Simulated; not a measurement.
The structure below was handed to an optimiser as a first guess. [ScH2]+, start shape: linear.

```xyz
3

Sc     0.0000     0.0000     0.0000
H      0.0000     0.0000     2.1068
H      0.0000     0.0000    -2.1068
```
Charge +1, spin multiplicity 1.

Level of theory: PBE/def2-TZVP, restricted.

After 5 energy evaluations the energy has fallen by 10.9 kcal/mol and the intended bonds are there, in a shape that is linear. The end point (D∞h): saddle of order 2, 1591i, 1591i cm⁻¹. The lowest imaginary mode moves mainly H2, H3. The symmetry of the start probably held the run here.
Followed downhill from there, the structure relaxes by a further 34.5 kcal/mol and now the bonds are those of the previous point, in a shape that is bent, 108° (now against before: H–Sc 1.74 against 1.84 Å; sorted bond angles differing by up to 72°). The end point (C2v): minimum.

Final distances Sc1–H2 1.737 Å, Sc1–H3 1.737 Å; angles at Sc1 108°.

Bonds are judged by distance (1.2 times the sum of covalent radii, 1.32 for bridging hydrogen, 1.5 where pieces are held stiffly; atoms across a flat four-ring of two O, N, S or halogen bridges, and doubly bridged s-block atoms, are not joined).
